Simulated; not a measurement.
Consider the redistribution: `O[Si]1(O[SiH3])CO1` + `[OH][InH][Cl]` → `[SiH3]O[Si]1(Cl)CO1` + `[OH][InH][OH]`.

Computed with an electronic-structure code on PBE0-D4/def2-TZVP structures; ΔE is electronic, products minus reactants. CCSD(T)/CBS is the MP2 limit (def2-TZVPP, def2-QZVPP) plus CCSD(T) − MP2 in def2-TZVPP, frozen cores. DFT in def2-TZVPP. B3LYP here is the variant with VWN-RPA as its local correlation; programs differ in this. Elements past krypton have def2 core potentials. For In outer-core shells are correlated without core-valence functions, which leaves a few kJ/mol of doubt a bond. Each species was taken in one conformer, which may not be the lowest.

```csv
level,ΔE (kcal/mol),difference from CCSD(T)/CBS
PBE-D4,22.4,-1.9
r2SCAN-D4,25.0,0.7
PBE0-D4,25.0,0.7
B3LYP-D4,25.1,0.8
ωB97X-V,25.1,0.8
ωB97M-V,25.4,1.1
B2PLYP,25.1,0.8
PBE,22.7,-1.6
r2SCAN,25.1,0.8
PBE0,25.3,1.0
B3LYP,25.6,1.3
HF/def2-TZVPP,31.7,7.4
MP2/def2-TZVPP,24.4,0.1
SCS-MP2/def2-TZVPP,24.9,0.6
CCSD/def2-TZVPP,26.2,1.9
CCSD(T)/def2-TZVPP,25.2,0.9
HF/def2-QZVPP,31.6,7.3
MP2/def2-QZVPP,23.9,-0.4
SCS-MP2/def2-QZVPP,24.4,0.1
HF/CBS(def2),31.6,7.3
MP2/CBS(def2),23.5,-0.8
CCSD/CBS(def2),25.4,1.1
CCSD(T)/CBS,24.3,0
```

Largest T1 diagnostic among the species: 0.017.

From PBE to PBE0 (25 % exact exchange), in def2-TZVPP and without D4, ΔE moves by +2.6 kcal/mol. In def2-TZVPP, CCSD(T) changes the Hartree–Fock value by −6.5 kcal/mol (the triples alone add −1.1 kcal/mol) and MP2 changes it by −7.3 kcal/mol.

CCSD(T)/CBS has its own doubt, a few kJ/mol and more with outer-core shells, so smaller differences from it don't rank the levels.

Wall times of runs on species here (5 to 12 atoms): PBE-D4/def2-TZVPP single point (4 runs), 2.3 to 3.1 s each on 2 to 4 threads, plus one NVIDIA H100 GPU for one of the runs; PBE0-D4/def2-TZVP vibrational analysis (2 runs), 59 s to 1.7 min each on 2 threads. They ran on AMD EPYC 7R13 or Arm Neoverse V2 (where recorded). Some hosts and some GPUs were shared with other jobs. The program was a development build.
